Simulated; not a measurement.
Consider the formal exchange of groups at the Si–C bond: `[SiH3]CC1[SiH2][SiH2]1` + `[CH3][SbH][SH]` → `[CH3][Sb]([SiH3])[SH]` + `CC1[SiH2][SiH2]1`.

Isolated molecules relaxed with PBE0-D4/def2-TZVP; ΔE leaves out vibrations. CCSD(T)/CBS adds triple-zeta CCSD(T) − MP2 to the extrapolated MP2 energy (def2 sets, frozen cores). def2 core potentials past Kr. For Sb outer-core shells are correlated without core-valence functions, which leaves a few kJ/mol of doubt a bond. One conformer a species, not always the lowest.

```tsv
level	ΔE (kJ/mol)
CCSD/def2-TZVPP	-37.2
CCSD(T)/def2-TZVPP	-38.2
```

**Question.** What does CCSD(T)/CBS give? (An estimate is asked.)

**Answer.** The calculation gave: -43.7 kJ/mol. The listed levels differ from it by 6.5, 5.5 kJ/mol.

Largest T1 diagnostic among the species: 0.013.

CCSD(T)/CBS has its own doubt, a few kJ/mol and more with outer-core shells, so smaller differences from it don't rank the levels.

Wall-clock time of a run on species here: PBE0-D4/def2-TZVP vibrational analysis, 2.2 min. It ran on 2 threads of Arm Neoverse V1. Shared host; development build.
